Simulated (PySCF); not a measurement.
Run record: geometry optimisation, `BNC(C)C`.

Method: PBE0-D3(BJ)/def2-SVP geometry optimisation, gas phase (PySCF 2.14.0). Start geometry: GFN2-xTB. The command runs a driver script over a list of jobs; the input below is this job's line of settings and its coordinates in Å.

Command:
```bash
OMP_NUM_THREADS=1 python probes_run.py task.json out
```

Input:
```
{"job": {"xc": "PBE0", "basis": "def2-SVP", "d3": "d3bj", "grid": 1, "shake": 0.01, "kind": "geom"}, "charge": 0, "multiplicity": 1}
B      2.261290    -0.484040    -0.134820
N      0.918750    -0.299440    -0.505270
C     -0.207200     0.116400     0.319800
C     -0.761600     1.420620    -0.208060
C     -1.247430    -0.992640     0.380750
H      2.552920    -0.243800     0.967720
H      3.022500    -0.805660    -0.949900
H      0.641410    -0.465290    -1.457940
H      0.206490     0.299080     1.353200
H     -1.601900     1.752650     0.454220
H     -1.206710     1.263420    -1.195660
H     -0.029620     2.196200    -0.246100
H     -1.684800    -1.162800    -0.608850
H     -2.072670    -0.693560     1.061110
H     -0.806770    -1.918530     0.762570
```

Give the output.

```
step   0  E = -199.58397287  max force = 0.036718
step   1  E = -199.58830069  max force = 0.006184
step   2  E = -199.58856476  max force = 0.002246
step   3  E = -199.58865637  max force = 0.002064
step   4  E = -199.58871685  max force = 0.001424
step   5  E = -199.58875343  max force = 0.001127
step   6  E = -199.58878303  max force = 0.000781
step   7  E = -199.58879834  max force = 0.000815
step   8  E = -199.58881988  max force = 0.000480
step   9  E = -199.58882254  max force = 0.000231
optimisation converged
```

Energies in Eh; «max force» is the largest Cartesian gradient component in Eh/bohr.

How much energy does the optimisation release, in eV?

E(step 0) − E(last step) = 0.004850 Eh, which is 0.132 eV.

Give the first gradient maximum in eV/Å.

With 1 Eh/bohr = 51.422 eV/Å, 1.888 eV/Å.

Main results: final energy -199.58882 Eh after 9 steps; dipole 2.25 D.

Where do the atoms end?

0.033 Å rms from the input after alignment:
```
atom  x, y, z in Å
B1     2.2703   -0.2366   -0.2358
N2     0.9221   -0.2036   -0.5609
C3    -0.1972    0.0833    0.3193
C4    -0.9309    1.3427   -0.1275
C5    -1.1352   -1.1139    0.4154
H6     2.6054   -0.0067    0.9055
H7     3.0763   -0.4946   -1.1005
H8     0.6387   -0.3963   -1.5175
H9     0.2402    0.2674    1.3140
H10   -1.7620    1.5796    0.5538
H11   -1.3543    1.2119   -1.1377
H12   -0.2475    2.2039   -0.1555
H13   -1.5742   -1.3480   -0.5691
H14   -1.9651   -0.9114    1.1092
H15   -0.5970   -2.0059    0.7679
```

The run took 49 s of wall time on one thread, Arm Neoverse V1 (aarch64), on a shared host, and the process peaked at 0.51 GiB of memory.
Labels such as C1 count atoms from 1, the log's own numbers from 0.
